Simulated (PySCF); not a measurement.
## Electric field gradients and quadrupole coupling constants

Species: p-bromotoluene, C7H7Br.
Structure used (PBE0-D3(BJ)/def2-TZVP), in Å, numbered top down from 1:
```xyz
15
C7H7Br angstrom
C     -2.2370   -0.1137    0.3742
C     -0.7595   -0.0418    0.1394
C      0.0319   -1.1846    0.1732
C      1.3968   -1.1279   -0.0663
C      1.9817    0.0950   -0.3435
Br     3.8409    0.1893   -0.6688
C      1.2215    1.2527   -0.3812
C     -0.1398    1.1738   -0.1390
H     -2.5173   -1.0518    0.8552
H     -2.7864   -0.0485   -0.5697
H     -2.5792    0.7085    1.0061
H     -0.4244   -2.1440    0.3934
H      2.0001   -2.0262   -0.0344
H      1.6901    2.2049   -0.5946
H     -0.7328    2.0823   -0.1661
```

Field gradients from the PBE0/pcSseg-2 density (PySCF, non-relativistic), principal values in atomic units, ordered |Vxx| ≤ |Vyy| ≤ |Vzz|:

| atom | Vxx | Vyy | Vzz |
| --- | --- | --- | --- |
| Br6 | -3.4770 | -3.9333 | 7.4104 |

Question: Find the asymmetry η = (Vxx − Vyy)/Vzz and the couplings χ = eQV/h (234.96 MHz × Q in barn × V in au), with Q(79Br) = 0.313 b.

Answer: 
```json
{"atom": "Br6", "environment": "aryl bromine", "nucleus": "79Br", "η": "0.06", "χzz (MHz)": "545.0", "χxx (MHz)": "-255.7", "χyy (MHz)": "-289.3"}
```

Question: What is Vzz at Br6 in SI units (1 au = 9.71736 × 10²¹ V/m²)?

Answer: 7.4104 au = 72.009 × 10²¹ V/m².

Question: And the gradient at the other heavy atoms, for which no coupling is worked out here?

Answer: 
```csv
atom,environment,Vzz (au),η
C1,benzylic-type carbon,0.063,0.25
C2,substituted aromatic carbon,0.342,0.31
C3,aromatic CH carbon,0.315,0.24
C4,aromatic CH carbon,0.310,0.19
C5,aromatic C–Br carbon,-0.389,0.50
C7,aromatic CH carbon,0.311,0.20
C8,aromatic CH carbon,0.314,0.24
```

Were the hydrogens deuterons (Q(2H) = 0.00286 b), χzz would run from 190 kHz (H10) to 198 kHz (H13 and H14).

Isolated species at its PBE0-D3(BJ)/def2-TZVP geometry, gas phase. The calculation is non-relativistic, for bromine too.

Run time: the PBE0/pcSseg-2 NMR shielding run behind this (15 atoms in its input) took 2.8 min of wall time on 2 threads of Intel Xeon at 2.5 GHz, with a peak memory of 3.2 GiB. The host was shared with other jobs, which can slow a run.
